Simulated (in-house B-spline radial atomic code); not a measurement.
Ionisation energies with and without relativity, with size and susceptibility from the Dirac run. Dirac energy differences include first-order Breit, QED and recoil terms. NIST's values go from ground level to ground level; the uncertainty of those that are theory runs from under 0.1 % in few-electron ions to several per cent in heavy many-electron ones. Computed with an all-electron radial atomic-structure program (B-spline basis): non-relativistic Hartree-Fock and Dirac-Hartree-Fock, averages of the configuration (point nuclei without relativity, finite nuclei with it).

| ion | configuration | configuration after | ionisation non-relativistic (eV) | ionisation Dirac Breit and QED (eV) | tabulated value (eV) | radius at density 0.001 (bohr) | diamagnetic susceptibility (10⁻⁶ cm³/mol) |
| --- | --- | --- | --- | --- | --- | --- | --- |
| Mn5+ | [Ar] 3d2 | [Ar] 3d1 | 93.42 | 93.04 | 95.604 | 2.323 | -7.3121 |
| Sr5+ | [Ar] 3d10 4s2 4p3 | [Ar] 3d10 4s2 4p2 | 86.22 | 86.53 | 88 | 2.852 | -12.584 |
| Cd5+ | [Kr] 4d7 | [Kr] 4d6 | 89.14 | 88.20 | 87 | 2.691 | -16.12 |
| U5+ | [Rn] 5f1 | [Xe] 4f14 5d10 6s2 6p6 | 69.40 | 60.73 | 62 | 3.309 | -34.639 |

Time and hardware: 16 timed runs behind this needed 0.04 to 1.4 s of wall time each (median 0.6 s), on one thread (processor not recorded).
